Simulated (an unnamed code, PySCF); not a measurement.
Si(H)(Me)2(Cl) (C2H7ClSi), SMILES Cl[SiH](C)C. Atoms are numbered in the order given.

```xyz
11

Si    -0.3823    -0.4169     0.0000
C     -1.1698     0.2652     1.5500
C     -1.1698     0.2652    -1.5500
Cl     1.6375     0.1241     0.0000
H     -0.4258    -1.9086     0.0000
H     -2.2339    -0.0198     1.6015
H     -0.6694    -0.1189     2.4524
H     -1.1079     1.3650     1.5683
H     -0.6694    -0.1189    -2.4524
H     -2.2339    -0.0198    -1.6015
H     -1.1079     1.3650    -1.5683
```
Charge 0, spin multiplicity 1.

Geometry: r2SCAN-D4/def2-SVP.

Vertical ionisation energy (IE) and electron affinity (EA) in eV. Rows of orbital energies are one-electron estimates. Where ΔSCF, EOM or ADC give a negative EA the extra electron is unbound and the value depends on the basis.

```tsv
level	IE	EA
−ε(HOMO), −ε(LUMO), CAM-B3LYP/def2-TZVP (PySCF)	9.89	-1.80
−ε(HOMO), −ε(LUMO), PBE/def2-TZVP (PySCF)	7.17	0.04
ΔSCF, PBE0/def2-TZVPD (unnamed code), final states of multiplicity 2 and 2	10.55	-1.04
ΔSCF, PBE/def2-TZVPD (unnamed code), final states of multiplicity 2 and 2	10.17	-0.89
```

Problem. What vertical singlet–triplet gap does ΔSCF give with PBE0/def2-TZVPD (unnamed code) and with PBE/def2-TZVPD (unnamed code)? (The exact figures need the calculation; the answer reports its results.)

Solution. 7.28 and 6.75 eV (triplet above singlet where positive).
